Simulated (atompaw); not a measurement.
## PBE PAW (atompaw) dataset for Zr, scalar-relativistic all-electron reference.

The input file (atompaw 4.2.0.5):

```
Zr 40
GGA-PBE scalarrelativistic loggrid 1500 logderivrange -2 5 176
5 5 4 0 0 0
5 1 0
4 2 2
0 0 0
c
c
c
c
v
c
c
c
v
c
v
2
3.00 2.40 2.25 2.95
y
0.4
n
y
2.5
n
y
4.65
n
custom polynom vanderbiltortho sinc
3 0 vpsmatchnc
3.00
3.00
3.00
3.00
3.00
2.90
PWSCFOUT
UPFDX 0.0125d0 UPFXMIN -7.d0 UPFZMESH 40.d0
END
```

Command:

```bash
atompaw < Zr.input > Zr.log
```

The program printed (summary file):

```
Completed calculations for Zr (AE)

 Exchange-correlation type: GGA, Perdew-Burke-Ernzerhof

 Radial integration grid is logarithmic
 r0 =   2.1400192E-04 h =   8.5600766E-03   n =      1500 rmax =   8.0000000E+01

 Scalar relativistic calculation

 AEatom converged in  34 iterations
   nz     =  40.00
   delta  =       5.565607821416E-16

 All Electron Orbital energies:
  n  l      occupancy      energy
  1  0      2.0000000E+00 -1.3101237E+03
  2  0      2.0000000E+00 -1.8153022E+02
  3  0      2.0000000E+00 -2.9750084E+01
  4  0      2.0000000E+00 -4.0060413E+00
  5  0      2.0000000E+00 -3.2629803E-01
  2  1      6.0000000E+00 -1.6187746E+02
  3  1      6.0000000E+00 -2.3347407E+01
  4  1      6.0000000E+00 -2.3858897E+00
  5  1      0.0000000E+00 -1.0798876E-01
  3  2      1.0000000E+01 -1.2840763E+01
  4  2      2.0000000E+00 -2.6452407E-01

 Total energy
   Total                    :    -7197.06203823013948

 ---
 Completed calculations for Zr (SC)

 Exchange-correlation type: GGA, Perdew-Burke-Ernzerhof

 Radial integration grid is logarithmic
 r0 =   2.1400192E-04 h =   8.5600766E-03   n =      1500 rmax =   8.0000000E+01

 Scalar relativistic calculation

 SCatom converged in   3 iterations
   nz     =  40.00
   delta  =       9.713148675261E-17

 Valence Electron Orbital energies:
  n  l      occupancy      energy
   5  0      2.0000000E+00 -3.2629803E-01
   5  1      0.0000000E+00 -1.0798876E-01
   4  2      2.0000000E+00 -2.6452408E-01

 Total energy
   Total                    :    -7197.06203823512078
   Valence                  :     -230.58093710077978

 PAW parameters:
       lmax =            2
         rc =    3.0145451773161365
        irc =         1117
   rc_shape =    2.4129963562560071
    rc_vloc =    2.2532697358153855
    rc_core =    2.9633713398897297
   Vloc: VPS match (norm-conservation) with l= 3;e=   0.0000E+00
   Projector type: polynomial pseudization + Vanderbilt ortho.
   Sinc^2 compensation charge shape zeroed at   2.4130E+00

 Number of basis functions     6
 No.   n  nodes  l      Energy         Cp coeff         Occ
  1    5    4    0   -0.3262980E+00  0.8216418E+02  0.2000000E+01
  2  999    5    0    0.4000000E+00  0.6085465E+01  0.0000000E+00
  3    5    3    1   -0.1079888E+00  0.5935725E+02  0.0000000E+00
  4  999    4    1    0.2500000E+01  0.5542212E-02  0.0000000E+00
  5    4    1    2   -0.2645241E+00  0.1579290E+02  0.2000000E+01
  6  999    2    2    0.4650000E+01 -0.5457387E-02  0.0000000E+00

 Eigenvalues of overlap operator (in the basis of projectors):
    1        3.19013063E-03
    2        1.07152541E-02
    3        2.79841146E-01
    4        1.52094227E+03
    5        1.68355565E+03
    6        9.99896083E+04

 Orbital leakage outside PAW augmentation regions
   orb  is_core?  %out_of_sphere
   1 0    T           0.00
   2 0    T           0.00
   3 0    T           0.00
   4 0    T           0.13
   5 0    F          67.99
   2 1    T          -0.00
   3 1    T           0.00
   4 1    T           0.72
   5 1    F          88.83
   3 2    T           0.00
   4 2    F          21.59

 Summary of PAW energies
   Total valence energy     :   -230.58093887962900
   Smooth energy            :      5.05313724528933
   One center               :   -235.63407612491832
   Smooth kinetic           :      2.66504324367619
   Vloc energy              :     -0.54301336502362
   Smooth exch-corr         :     -1.81525810504656
   One-center xc            :   -225.96357107345040
```

Note: ghost states, extra bound levels that the all-electron valence spectrum of the same l lacks: s at -122.4 eV, p at -51.0 eV. A true bound ghost makes a file unfit for plane-wave use.

The run took about 7.5 s on one core of a shared server CPU.
